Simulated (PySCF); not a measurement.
Molecule: `InChI=1S/C4H8BCl/c6-5-3-1-2-4-5/h1-4H2`.

Molfile (atoms numbered from 1):
```
C4H8BCl
     RDKit          3D

 14 14  0  0  0  0  0  0  0  0999 V2000
    0.8658    4.7993    3.2805 Cl  0  0  0  0  0  0  0  0  0  0  0  0
    0.6915    3.2534    2.4643 B   0  0  0  0  0  0  0  0  0  0  0  0
   -0.6701    2.5627    2.1050 C   0  0  0  0  0  0  0  0  0  0  0  0
   -0.2389    1.4214    1.1701 C   0  0  0  0  0  0  0  0  0  0  0  0
    1.1698    1.0237    1.6310 C   0  0  0  0  0  0  0  0  0  0  0  0
    1.8746    2.3439    1.9813 C   0  0  0  0  0  0  0  0  0  0  0  0
   -1.0587    2.1529    3.0600 H   0  0  0  0  0  0  0  0  0  0  0  0
   -1.4629    3.2204    1.7177 H   0  0  0  0  0  0  0  0  0  0  0  0
   -0.9368    0.5694    1.1614 H   0  0  0  0  0  0  0  0  0  0  0  0
   -0.1907    1.7984    0.1334 H   0  0  0  0  0  0  0  0  0  0  0  0
    1.0940    0.4000    2.5391 H   0  0  0  0  0  0  0  0  0  0  0  0
    1.7058    0.4212    0.8809 H   0  0  0  0  0  0  0  0  0  0  0  0
    2.2665    2.8272    1.0626 H   0  0  0  0  0  0  0  0  0  0  0  0
    2.7334    2.2581    2.6639 H   0  0  0  0  0  0  0  0  0  0  0  0
  1  2  1  0
  2  3  1  0
  3  4  1  0
  4  5  1  0
  5  6  1  0
  6  2  1  0
  3  7  1  0
  3  8  1  0
  4  9  1  0
  4 10  1  0
  5 11  1  0
  5 12  1  0
  6 13  1  0
  6 14  1  0
M  END
```

Spin–spin couplings on one PBE0-D3(BJ)/def2-SVP geometry, PySCF, gas phase, non-relativistic, equivalent pairs averaged (spin–dipole term only in couplings to heteroatoms); isotopes 13C, 1H, 11B; basis pcJ-1.

Problem. How do the couplings (Hz) change with the functional? Times are CPU seconds on 1 thread of an Arm Neoverse V1, shared host.

Solution. 
```
functional  functions  1J(C4,H9)  1J(C3,H7)  1J(B2,C3)  1J(C4,C5)  1J(C3,C4)  2J(H7,H8)  2J(H9,H10)  core-s
        HF        246      163.1      151.1       77.6       62.4       59.2      -37.4       -28.7      68
       LDA        246      103.1       98.2       40.7       19.5       19.6      -14.4        -8.8      26
       PBE        246      123.4      116.5       51.0       28.4       27.9      -19.1       -12.4      36
       KT2        246      129.8      122.4       41.5       20.4       20.0      -25.4       -17.2      39
      PBE0        246      127.7      120.0       54.6       33.1       32.2      -21.4       -14.5      75
     B97-2        246      121.7      114.0       56.0       32.5       31.7      -18.7       -12.8      65
```
